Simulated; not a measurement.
Species: Pb67+. Configuration: [Ne] 3s2 3p3 (the NIST ground configuration). Calculated with a radial shooting solver on a logarithmic mesh with Libxc functionals: Dirac Kohn-Sham, exchange-only LDA, spin-unpolarised, spherical densities, point nucleus; open shells are shared between the two j in proportion to 2j + 1.

Unscreened Slater integrals over Kohn-Sham orbitals (cm^-1). Large and small components are both included. Empty in this configuration: 3d3/2.

integral           value
F0(3p3/2,3p3/2)  1203500
F2(3p3/2,3p3/2)   595770
F0(3p3/2,3p1/2)  1251800
G2(3p3/2,3p1/2)   593610
F0(3p3/2,3s1/2)  1210500
G1(3p3/2,3s1/2)   778340
F0(3p3/2,2p3/2)  1591300
F2(3p3/2,2p3/2)   424830
G0(3p3/2,2p3/2)   171510
G2(3p3/2,2p3/2)   188630
F0(3p3/2,3d3/2)  1281100
F2(3p3/2,3d3/2)   598070
G1(3p3/2,3d3/2)   591950
G3(3p3/2,3d3/2)   404760
F0(3p1/2,3p1/2)  1309700
F0(3p1/2,3s1/2)  1259800
G1(3p1/2,3s1/2)   771940
F0(3p1/2,2p3/2)  1705200
G2(3p1/2,2p3/2)   188870
F0(3p1/2,3d3/2)  1344300
G1(3p1/2,3d3/2)   703420
F0(3s1/2,3s1/2)  1220700
F0(3s1/2,2p3/2)  1590300
G1(3s1/2,2p3/2)   165350
F0(3s1/2,3d3/2)  1292100
G2(3s1/2,3d3/2)   490050
F0(2p3/2,2p3/2)  3177000
F2(2p3/2,2p3/2)  1512100
F0(2p3/2,3d3/2)  1778800
F2(2p3/2,3d3/2)   591710
G1(2p3/2,3d3/2)   543770
G3(2p3/2,3d3/2)   314360
F0(3d3/2,3d3/2)  1418000
F2(3d3/2,3d3/2)   731460

Run time: the calculation behind this took 0.07 s of wall time on one thread (processor not recorded).
